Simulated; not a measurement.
def2 core potentials replace the inner electrons of Sn.

Cartesian coordinates (Å):
SMILES: C[N](C)[Sn]([CH2]c1ccccc1)([N](C)C)[N](C)C
```xyz
42

C     -1.9864     0.4017     3.1899
N     -2.0183     0.6782     1.7807
C     -3.3394     0.9197     1.2631
Sn    -0.6249    -0.1398     0.5280
C      1.2921    -0.3470     1.5216
C      2.3385    -0.0380     0.5006
C      2.8574    -1.0414    -0.3296
C      3.7738    -0.7373    -1.3334
C      4.1897     0.5784    -1.5320
C      3.6823     1.5863    -0.7124
C      2.7664     1.2807     0.2906
N     -1.0881    -1.9025    -0.3911
C     -2.2071    -1.9383    -1.2945
C     -0.7773    -3.1704     0.2046
N     -0.6458     1.1469    -1.0411
C     -0.7158     2.5637    -0.8065
C      0.0430     0.7830    -2.2531
H     -2.5787    -0.4919     3.4867
H     -2.3916     1.2550     3.7695
H     -0.9538     0.2413     3.5401
H     -4.0350     0.0634     1.4017
H     -3.2975     1.1450     0.1857
H     -3.8044     1.7931     1.7622
H      1.3079     0.3620     2.3615
H      1.3831    -1.3661     1.9225
H      2.5279    -2.0751    -0.1918
H      4.1645    -1.5365    -1.9681
H      4.9062     0.8175    -2.3210
H      4.0005     2.6218    -0.8566
H      2.3671     2.0804     0.9212
H     -2.0136    -2.6304    -2.1386
H     -2.3863    -0.9404    -1.7247
H     -3.1520    -2.2742    -0.8143
H      0.0956    -3.0942     0.8728
H     -1.6116    -3.6015     0.8005
H     -0.5212    -3.9213    -0.5699
H     -1.2167     2.7729     0.1518
H     -1.2976     3.0698    -1.6027
H      0.2823     3.0531    -0.7806
H     -0.4804     1.1914    -3.1406
H      1.0894     1.1529    -2.2891
H      0.0758    -0.3119    -2.3637
```
Charge 0, spin multiplicity 1.

Give the HOMO–LUMO gap, HOMO, dipole moment, LUMO and total energy at the level CAM-B3LYP-D3(BJ)/def2-SVP // PBE0-D3(BJ)/def2-SVP.


| Item | Result |
|---|---|
| HOMO–LUMO gap | 7.62 eV |
| HOMO | -6.87 eV |
| dipole moment | 1.03 D |
| LUMO | 0.75 eV |
| total energy | -888.0994 Ha |
